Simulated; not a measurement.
Species: the actinium ion Ac22+. Configuration: [Kr] 4d10 4f14 5s2 5p5. Calculated with a radial shooting solver on a logarithmic mesh with Libxc functionals: non-relativistic Kohn-Sham, PBE, spin-polarised, spherical densities, point nucleus; open shells are filled with parallel spins first (spin-orbit coupling, left out, can overturn this in heavy ions); relativity is left out, which matters for an element this heavy.

Radial electron density D(r) = 4 pi r^2 rho(r):

r (bohr)  D(r) (e/bohr)    spin D(r)
0.001624          12.61  -0.00000435
0.00186           15.87   0.00000443
0.002114          19.60    0.0000209
0.002422          24.36    0.0000535
0.002753          29.67     0.000108
0.003154          36.27     0.000208
0.003613          43.88     0.000378
0.004107          51.94     0.000643
0.004705          61.34      0.00110
0.005348          70.76      0.00179
0.006127          81.01      0.00294
0.006963          90.44      0.00462
0.007978          99.60      0.00734
0.009067          106.8       0.0112
0.01039           112.3       0.0171
0.01181           115.0       0.0251
0.01353           115.1       0.0368
0.01537           113.2       0.0516
0.01761           109.9       0.0716
0.02018           107.2       0.0958
0.02293           107.0        0.121
0.02628           110.9        0.147
0.02986           119.4        0.167
0.03421           132.5        0.176
0.03889           146.2        0.167
0.04455           158.3        0.134
0.05063           163.8       0.0865
0.05801           161.4       0.0314
0.06593           153.0    -0.000803
0.07554           142.7       0.0139
0.08654           137.6       0.0935
0.09836           141.1        0.210
0.1127            150.7        0.317
0.1281            157.8        0.335
0.1467            154.2        0.231
0.1668            138.5       0.0723
0.1911            116.3      -0.0154
0.2172            101.7       0.0970
0.2488            100.3        0.398
0.2828            108.0        0.652
0.324             112.8        0.640
0.3682            104.5        0.340
0.4218            82.55       0.0173
0.4833            56.80        0.111
0.5493            38.01        0.698
0.6293            26.51         1.52
0.7153            20.50         1.99
0.8195            15.00         1.87
0.9314            9.544         1.32
1.067             4.632        0.671
1.213             1.799        0.267
1.389            0.4793       0.0725
1.579           0.09846       0.0151
1.809           0.01225      0.00190
2.056          0.001127     0.000176

D(r) has 4 maxima, at r = 0.0127, 0.0523, 0.132, 0.321 bohr, and minima at 0.0217, 0.0872, 0.235 bohr, inside which lie 1.91, 11.36, 30.97 electrons.

Timing: the run behind this took 0.19 s of wall time on one thread (processor not recorded).
